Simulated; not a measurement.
Reactions of CH$_{7}$SSbSi (`[CH3][Sb]([SiH3])[SH]`).

Gas-phase electronic energies from the program, PBE0-D4/def2-TZVP geometries. CCSD(T)/CBS adds triple-zeta CCSD(T) − MP2 to the extrapolated MP2 energy (def2 sets, frozen cores). This one scheme is used for every species. DFT in def2-TZVPP. B3LYP here is the variant with VWN-RPA as its local correlation; programs differ in this. def2 core potentials past Kr. For Br, Sb outer-core shells are correlated without core-valence functions, which leaves a few kJ/mol of doubt a bond. Scalar relativity is left out up to krypton. One conformer a species, not always the lowest.

```
                                                                                     reaction  CCSD(T)/CBS(def2) (kJ/mol)
`[CH3][Sb]([SiH3])[SH]` + `[OH][Al]([Cl])[Br]` → `[SiH3][O][Al]([Cl])[Br]` + `[CH3][SbH][SH]`                           ?
                             `[CH3][Sb]([SiH3])[SH]` + `FCS` → `FCS[SiH3]` + `[CH3][SbH][SH]`                         -15
                           `[CH3][Sb]([SiH3])[SH]` + `OCCO` → `OCCO[SiH3]` + `[CH3][SbH][SH]`                         -51
         `[CH3][Sb]([SiH3])[SH]` + `B[SiH2][SiH3]` → `B[SiH2][SiH2][SiH3]` + `[CH3][SbH][SH]`                          29
                 `[CH3][Sb]([SiH3])[SH]` + `NC(O)(F)F` → `NC(F)(F)O[SiH3]` + `[CH3][SbH][SH]`                         -46
    `[CH3][Sb]([SiH3])[SH]` + `[CH2]1[NH][AlH]1` → `[SiH3][N]1[CH2][AlH]1` + `[CH3][SbH][SH]`                           ?
```

**Question.** Fill in the missing values. (An estimate is asked.)

**Answer.** The calculation gave: `[CH3][Sb]([SiH3])[SH]` + `[OH][Al]([Cl])[Br]` → `[SiH3][O][Al]([Cl])[Br]` + `[CH3][SbH][SH]`: -69.4 kJ/mol; `[CH3][Sb]([SiH3])[SH]` + `[CH2]1[NH][AlH]1` → `[SiH3][N]1[CH2][AlH]1` + `[CH3][SbH][SH]`: -32.5 kJ/mol.

Largest T1 diagnostic: 0.015, for `[CH2]1[NH][AlH]1`.

Wall times of runs on species here (5 to 13 atoms): PBE0-D4/def2-TZVPP single point (14 runs), 1.4 to 6 s each on 2 to 4 threads; PBE0-D4/def2-TZVP relaxation (14 runs), 12 to 52 s each on 2 to 4 threads; CCSD(T)/def2-TZVPP single point (14 runs), 11 s to 4.6 min each on 2 to 4 threads, plus one NVIDIA H100 GPU for one of the runs; PBE0-D4/def2-TZVP vibrational analysis (10 runs), 38 s to 3.4 min each on 2 to 4 threads. They ran on various AMD EPYC and Arm Neoverse processors (where recorded). Some hosts and some GPUs were shared, so the times are rough. The program was a development build.
